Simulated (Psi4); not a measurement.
F$_{2}$Sn (SMILES [F][Sn][F]), singlet, at a GFN2-xTB geometry (such geometries of metal compounds can be far from the true shape) (core potentials on Sn).

Psi4 was given this input:
```
memory 2 GB

molecule {
0 1
Sn    0.01449829   -0.00777246    0.34340333
F     0.74067978    1.44200224   -0.95472046
F    -0.82122585   -1.39882190   -0.95307583
}

set {
  basis def2-tzvp
}

energy('pbe0')
print_variables()
```

### Question
What does this run give for the nuclear repulsion energy, total energy, dipole moment, number of basis functions?

### Answer

| Item | Value |
|---|---|
| nuclear repulsion energy | 114.1100 Eh |
| total energy | -413.9703 Eh |
| dipole moment | 4.46 D |
| number of basis functions | 112 |
